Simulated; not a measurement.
`OCBCl` + `C[SeH]` → `C[Se]BCl` + CH₃OH  (ligand exchange at a B–C bond)

Isolated molecules relaxed with PBE0-D4/def2-TZVP; ΔE leaves out vibrations. CCSD(T)/CBS is the MP2 limit (def2-TZVPP, def2-QZVPP) plus CCSD(T) − MP2 in def2-TZVPP, frozen cores. This one scheme is used for every species. Functionals use def2-TZVPP. B3LYP here is the variant with VWN-RPA as its local correlation; programs differ in this. HSE06 is defined as in plane-wave codes. For Se outer-core shells are correlated without core-valence functions, which leaves a few kJ/mol of doubt a bond. Scalar relativity is left out up to krypton. Each species was taken in one conformer, which may not be the lowest.

Task: Is it downhill or uphill in electronic energy at CCSD(T)/CBS, and by how much? (Estimate.)

Result: Computed: Downhill: ΔE = -0.79 eV.

Task: What do these levels give: BLYP-D4, r2SCAN-D4, BHLYP-D4, BLYP, B3LYP, r2SCAN0, HSE06, HF/def2-SVP, CCSD/def2-SVP, MP2/def2-QZVPP, HF/CBS(def2), CCSD/CBS(def2)? (Estimate.)

Result: Computed: BLYP-D4 -0.75, r2SCAN-D4 -0.76, BHLYP-D4 -0.73, BLYP -0.73, B3LYP -0.72, r2SCAN0 -0.75, HSE06 -0.75, HF/def2-SVP -0.65, CCSD/def2-SVP -0.74, MP2/def2-QZVPP -0.86, HF/CBS(def2) -0.67, CCSD/CBS(def2) -0.76 eV.

Largest T1 diagnostic among the species: 0.012.

In def2-TZVPP, CCSD(T) changes the Hartree–Fock value by −0.11 eV (the triples alone add −0.03 eV) and MP2 changes it by −0.18 eV. Leaving LDA and LC-ωPBE aside and taking each functional with its dispersion term where it has one, the values, not all of them listed here, spread over 0.10 eV, from PBE-QIDH to CAM-B3LYP-D4. LDA lies +0.08 eV from PBE without D4.

Wall-clock times of runs on species here (6 to 8 atoms): BLYP-D4/def2-TZVPP single point (4 runs), 1.2 to 2.2 s each on 2 to 4 threads; CAM-B3LYP-D4/def2-TZVPP single point (4 runs), 1.4 to 3.1 s each on 2 to 4 threads; MP2/def2-QZVPP single point (3 runs), 9.5 to 17 s each on 2 to 4 threads; CCSD(T)/def2-QZVPP single point, 87 s on 2 threads. The processor was Arm Neoverse V1 (where recorded). Some hosts were shared with other jobs. The program was a development build.
